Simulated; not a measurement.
Fr4+, 83 electrons, occupied as [Hg] 6p3. Calculated with a radial shooting solver on a logarithmic mesh with Libxc functionals: non-relativistic Kohn-Sham, exchange-only LDA, spin-polarised, spherical densities, point nucleus; open shells are filled with parallel spins first (spin-orbit coupling, left out, can overturn this in heavy ions); relativity is left out, which matters for an element this heavy.

Radial electron density D(r) = 4 pi r^2 rho(r):

r (bohr),D(r) (e/bohr),spin D(r)
0.0006697,2.376,-0.0000140
0.0009004,4.127,-0.0000239
0.001211,7.067,-0.0000398
0.001628,11.88,-0.0000632
0.002188,19.48,-0.0000917
0.002942,30.90,-0.000108
0.003956,46.86,-0.0000519
0.005318,66.97,0.000260
0.00715,88.50,0.00130
0.009613,105.8,0.00412
0.01292,112.6,0.0107
0.01738,108.1,0.0237
0.02336,104.2,0.0433
0.03141,118.5,0.0607
0.04223,148.1,0.0536
0.05678,159.3,0.0121
0.07633,140.7,-0.00541
0.1026,138.7,0.0714
0.138,153.0,0.107
0.1855,120.2,0.0000675
0.2494,95.91,0.110
0.338,109.7,0.194
0.4545,72.41,-0.00169
0.611,35.15,0.406
0.8215,30.02,0.336
1.104,18.03,0.00217
1.485,7.631,1.34
1.996,4.065,2.11
2.684,1.458,1.01
3.609,0.1955,0.154
4.852,0.007230,0.00621

D(r) has 4 maxima, at r = 0.0130, 0.0537, 0.135, 0.330 bohr, and minima at 0.0223, 0.0903, 0.240 bohr, inside which lie 1.91, 11.49, 30.66 electrons.

The calculation behind this took 0.27 s on one thread (processor not recorded).
